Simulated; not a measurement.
Ge₃C₂. Total charge 0; triplet. Geometry PBE-D4/def2-SVP; atoms count from 1.

```xyz
5

Ge   -1.134   -1.358    1.506
Ge    1.000    1.197   -1.722
Ge   -0.598   -0.717   -0.964
C     0.665    0.796    0.139
C     0.068    0.082    1.041
```

At PBE0-D4/def2-TZVP a singlet of charge 0 lies 0.20 eV below the triplet, each at its own geometry. The structure comes from a short search, and lower isomers may exist.

(1) Estimate the Mulliken populations from the PBE0/def2-TZVP orbitals of the program.

(2) Where does the spin sit?

(3) And the Mayer bond orders between heavy atoms (over 0.3)?

Results:

(1) 
```json
{"atom": "Ge1", "charge (e)": "0.08", "spin (α − β)": "0.58"}
{"atom": "Ge2", "charge (e)": "0.08", "spin (α − β)": "0.58"}
{"atom": "Ge3", "charge (e)": "0.11", "spin (α − β)": "0.59"}
{"atom": "C4", "charge (e)": "-0.13", "spin (α − β)": "0.13"}
{"atom": "C5", "charge (e)": "-0.13", "spin (α − β)": "0.13"}
```
Mulliken values depend strongly on the basis.

(2) Summed by element: Ge 1.74, C 0.26, of 2 unpaired in all. Largest on single atoms: Ge3 0.59, Ge1 0.58, Ge2 0.58.

(3) Ge1–Ge3 0.83 (2.61 Å); Ge1–C5 0.95 (1.93 Å); Ge2–Ge3 0.83 (2.61 Å); Ge2–C4 0.95 (1.93 Å); Ge3–C4 0.44 (2.26 Å); Ge3–C5 0.44 (2.26 Å); C4–C5 2.18 (1.30 Å).
